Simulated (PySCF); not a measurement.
GeH2(OiPr)2: computed shieldings and shifts

GeH2(OiPr)2, C6H16GeO2, point group C1.

Bonds: Ge1-O4, Ge1-O15, O4-C5, C5-C6, C5-C7, O15-C16, C16-C17, C16-C18. Ge1 carries H2, H3; C5 carries H8; C6 carries H9, H10, H11; C7 carries H12, H13, H14; C16 carries H19; C17 carries H20, H21, H22; C18 carries H23, H24, H25.

GIAO calculations in PySCF on the PBE0-D3(BJ)/def2-SVP structure: isolated species, non-relativistic, equivalent atoms averaged; basis pcSseg-1 (pcSseg-2 on Ge).

Q: Give the isotropic shieldings (ppm) with B3LYP, PBE, PBE0.

A: 
```
                                         atoms                            environment  B3LYP    PBE   PBE0
                                           Ge1           germanium bonded to 2 O, 2 H   1323   1287   1353
                                        O4/O15                 oxygen bonded to C, Ge  239.9  226.6  249.1
                                        C5/C16             carbon bonded to 2 C, O, H  111.2  110.8  118.2
                                 C6/C7/C17/C18                carbon bonded to C, 3 H  152.0  153.1  157.8
                                         H2/H3  hydrogen on a germanium bonded to 2 O  26.07  25.58  25.95
                                        H8/H19  hydrogen on a carbon bonded to 2 C, O  27.34  26.88  27.24
H9/H10/H11/H12/H13/H14/H20/H21/H22/H23/H24/H25       hydrogen on a carbon bonded to C  30.19  30.01  30.09
                            HOMO–LUMO gap (eV)                                      –   8.12   6.18   8.62
```

Q: And the chemical shifts, against references computed in the same way?

A: 
| atoms | nucleus, reference | B3LYP | PBE | PBE0 |
| --- | --- | --- | --- | --- |
| O4/O15 | $^{17}$O, H2O | 94.1 | 108.1 | 85.5 |
| C5/C16 | $^{13}$C, TMS | 68.0 | 69.2 | 66.2 |
| C6/C7/C17/C18 | $^{13}$C, TMS | 27.2 | 26.9 | 26.6 |
| H2/H3 | $^{1}$H, TMS | 5.31 | 5.61 | 5.31 |
| H8/H19 | $^{1}$H, TMS | 4.05 | 4.32 | 4.03 |
| H9/H10/H11/H12/H13/H14/H20/H21/H22/H23/H24/H25 | $^{1}$H, TMS | 1.19 | 1.18 | 1.18 |

Q: Which part of the shielding of Ge1 depends on the functional?

A: Diamagnetic: B3LYP 2761, PBE 2762, PBE0 2761 ppm; paramagnetic: B3LYP -1438, PBE -1475, PBE0 -1408 ppm. The diamagnetic part, set mainly by inner electrons, hardly moves; the paramagnetic part goes with low-lying magnetically allowed excitations and carries the spread.

Q: What couplings does PBE/pcJ-1 (pcSseg-1 on Ge) (without the spin–dipole term) give?

A: $^{1}J$(C5,H8) = 128.5, $^{1}J$(C6,H9) = 121.0, $^{2}J$(H2,H3) = 40.8, $^{2}J$(H9,H10) = -12.0, $^{2}J$(H2,O4) = -10.5, $^{2}J$(C5,H9) = -2.9, $^{2}J$(O4,H8) = -2.5, $^{3}J$(H8,H9) = 6.6, $^{3}J$(C6,H12) = 4.9, $^{3}J$(O4,H9) = -4.3, $^{3}J$(H2,C5) = 2.5 Hz (averaged over equivalent pairs; isotopes $^{13}$C, $^{1}$H, $^{17}$O).

Relativistic effects, spin–orbit coupling among them, are left out; they matter for Ge and for the light atoms bonded to it. Experimental scales use liquid or dissolved standards, which lie at an offset from isolated H2O (liquid H2O: subtract about 36 ppm).

Wall-clock times with 25 atoms in the input: B3LYP/pcSseg-1 Ge:pcSseg-2 NMR shielding, 70 s; PBE/pcSseg-1 Ge:pcSseg-2 NMR shielding, 84 s; PBE0/pcSseg-1 Ge:pcSseg-2 NMR shielding, 85 s; PBE/pcJ-1 Ge:pcSseg-1 indirect spin-spin coupling, 1.9 min. They ran on 2 threads of Intel Xeon Platinum 8259CL. The times give a sense of scale, and aren't a controlled comparison. The hosts were shared with other jobs.
